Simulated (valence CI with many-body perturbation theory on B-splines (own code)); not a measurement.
# Rn XLVI: calculated level list

Calculated by valence CI with perturbative core correlation (CI+MBPT): five valence electrons over a frozen Dirac-Fock core [Kr], radial functions for each j: 7 s, 7 p, 8 d, 6 f, 4 g, 1 h, with the one-electron correlation potential Σ1, the two-electron term Σ2, the three-electron term Σ3, Breit, model QED; selected CI, second order for the rest, scaled by the run's own slope (own B-spline code, finite nucleus).

No measured spectrum was set against this ion. As an estimate, large intervals hold to a few tenths of a per cent, small ones and those within an open d or f shell to about a per cent. Among the levels kept, up to 410 cm⁻¹ of a level comes from second order outside the variational space, and about a tenth of that is noise between levels of different J, which matters for small intervals. Only levels of the ground parity were solved; by the run's estimate the other parity begins above the list, which can be wrong where configurations are misplaced.

Levels 1 to 32 of 32, with energies above the lowest level, (4d3/2^4 4d5/2) J=5/2. "Leading %" is the weight of the configuration and term that name the level; weights of strongly mixed levels are sums over their largest components and can fall short. In the jj column 3d3/2^4 stands for four electrons in 3d with j = 3/2. Lifetimes count E1, E2, E3, M1 and M2 decay at the calculated energies, and are blank where another channel may lead or the interval is too uncertain; long ones can be off by a factor of two.

| No. | Configuration | Term | J | E (eV) | Leading % | g | Second component | Lifetime | Leading jj |
| --- | --- | --- | --- | --- | --- | --- | --- | --- | --- |
| 1 | 4d⁵ | ²D | 5/2 | 0.00 | 26 | 1.266 | 24 % 4d⁵ ⁴P |  | 4d3/2^4 4d5/2 (98 %) |
| 2 | 4d⁵ | ⁶S | 5/2 | 33.59 | 33 | 1.336 | 22 % 4d⁵ ²F | 1.57 μs | 4d3/2^3 4d5/2^2 (96 %) |
| 3 | 4d⁵ | ⁴G | 7/2 | 39.19 | 31 | 1.169 | 25 % 4d⁵ ²F | 3.31 μs | 4d3/2^3 4d5/2^2 (99 %) |
| 4 | 4d⁵ | ⁴D | 3/2 | 39.94 | 39 | 1.144 | 27 % 4d⁵ ⁴P | 1.52 μs | 4d3/2^3 4d5/2^2 (99 %) |
| 5 | 4d⁵ | ²H | 11/2 | 40.38 | 45 | 1.100 | 31 % 4d⁵ ⁴G |  | 4d3/2^3 4d5/2^2 (99 %) |
| 6 | 4d⁵ | ²G | 9/2 | 42.61 | 34 | 1.134 | 25 % 4d⁵ ⁴G | 2.31 ms | 4d3/2^3 4d5/2^2 (98 %) |
| 7 | 4d⁵ | ²D | 5/2 | 44.28 | 36 | 1.127 | 24 % 4d⁵ ⁴D | 71.8 μs | 4d3/2^3 4d5/2^2 (97 %) |
| 8 | 4d⁵ | ⁴P | 1/2 | 45.99 | 38 | 1.758 | 33 % 4d⁵ ²S | 337 μs | 4d3/2^3 4d5/2^2 (95 %) |
| 9 | 4d⁵ | ²F | 7/2 | 46.27 | 40 | 1.067 | 35 % 4d⁵ ²G | 67.5 μs | 4d3/2^3 4d5/2^2 (98 %) |
| 10 | 4d⁵ | ²D | 3/2 | 54.57 | 63 | 0.801 | 18 % 4d⁵ ⁴F | 17.5 μs | 4d3/2^3 4d5/2^2 (94 %) |
| 11 | 4d⁵ | ⁶S | 5/2 | 72.24 | 37 | 1.326 | 26 % 4d⁵ ²D | 772 ns | 4d3/2^2 4d5/2^3 (95 %) |
| 12 | 4d⁵ | ⁴D | 7/2 | 76.51 | 52 | 1.213 | 42 % 4d⁵ ⁴G | 1.36 μs | 4d3/2^2 4d5/2^3 (99 %) |
| 13 | 4d⁵ | ⁴G | 11/2 | 77.24 | 50 | 1.094 | 49 % 4d⁵ ²I | 2.02 μs | 4d3/2^2 4d5/2^3 (99 %) |
| 14 | 4d⁵ | ⁴G | 9/2 | 77.95 | 64 | 1.145 | 35 % 4d⁵ ²G | 2.03 μs | 4d3/2^2 4d5/2^3 (98 %) |
| 15 | 4d⁵ | ⁴D | 1/2 | 79.70 | 78 | 0.443 | 18 % 4d⁵ ²S | 1.09 μs | 4d3/2^2 4d5/2^3 (98 %) |
| 16 | 4d⁵ | ²I | 13/2 | 80.12 | 100 | 1.071 |  | 10.1 μs | 4d3/2^2 4d5/2^3 (100 %) |
| 17 | 4d⁵ | ⁴P | 3/2 | 80.73 | 53 | 1.166 | 35 % 4d⁵ ⁴F | 800 ns | 4d3/2^2 4d5/2^3 (98 %) |
| 18 | 4d⁵ | ²F | 5/2 | 81.13 | 42 | 1.020 | 32 % 4d⁵ ⁴D | 1.43 μs | 4d3/2^2 4d5/2^3 (98 %) |
| 19 | 4d⁵ | ²H | 9/2 | 84.09 | 52 | 1.106 | 48 % 4d⁵ ⁴F | 1.23 μs | 4d3/2^2 4d5/2^3 (100 %) |
| 20 | 4d⁵ | ²G | 7/2 | 85.03 | 61 | 0.986 | 35 % 4d⁵ ²F | 4.01 μs | 4d3/2^2 4d5/2^3 (99 %) |
| 21 | 4d⁵ | ⁴F | 5/2 | 85.69 | 65 | 1.053 | 26 % 4d⁵ ²D | 1.16 μs | 4d3/2^2 4d5/2^3 (99 %) |
| 22 | 4d⁵ | ²D | 3/2 | 85.85 | 83 | 0.863 | 15 % 4d⁵ ⁴D | 2.98 μs | 4d3/2^2 4d5/2^3 (94 %) |
| 23 | 4d⁵ | ⁴P | 1/2 | 88.73 | 47 | 1.753 | 42 % 4d⁵ ²P | 1.59 μs | 4d3/2^2 4d5/2^3 (91 %) |
| 24 | 4d⁵ | ²G | 7/2 | 89.16 | 48 | 1.033 | 32 % 4d⁵ ²F | 2.28 μs | 4d3/2^2 4d5/2^3 (98 %) |
| 25 | 4d⁵ | ²G | 9/2 | 93.15 | 80 | 1.104 | 10 % 4d⁵ ²H | 4.15 μs | 4d3/2^2 4d5/2^3 (98 %) |
| 26 | 4d⁵ | ²P | 3/2 | 99.65 | 74 | 1.184 | 23 % 4d⁵ ²D | 3.98 μs | 4d3/2^2 4d5/2^3 (98 %) |
| 27 | 4d⁵ | ²D | 5/2 | 101.80 | 80 | 1.182 | 9 % 4d⁵ ²F | 2.35 μs | 4d3/2^2 4d5/2^3 (96 %) |
| 28 | 4d⁵ | ⁴P | 5/2 | 116.07 | 34 | 1.248 | 26 % 4d⁵ ²F | 509 ns | 4d3/2 4d5/2^4 (97 %) |
| 29 | 4d⁵ | ²F | 7/2 | 120.54 | 28 | 1.185 | 27 % 4d⁵ ⁴F | 741 ns | 4d3/2 4d5/2^4 (99 %) |
| 30 | 4d⁵ | ⁴D | 3/2 | 121.75 | 31 | 1.008 | 28 % 4d⁵ ²D | 597 ns | 4d3/2 4d5/2^4 (98 %) |
| 31 | 4d⁵ | ²H | 11/2 | 121.82 | 54 | 1.074 | 27 % 4d⁵ ²I | 945 ns | 4d3/2 4d5/2^4 (99 %) |
| 32 | 4d⁵ | ²G | 9/2 | 124.67 | 51 | 1.118 | 19 % 4d⁵ ⁴F | 1.04 μs | 4d3/2 4d5/2^4 (98 %) |

The ionisation energy to 4d⁴ ³P0 of the next ion comes out as 2358.8 eV (NIST: 2357 ± 4 eV (theoretical)). All 32 levels together are meant to be complete up to 126.68 eV.

Cost: the calculation behind this took 3.3 min of wall time on one thread of Arm Neoverse N1. The host was shared with other jobs, which can slow a run.
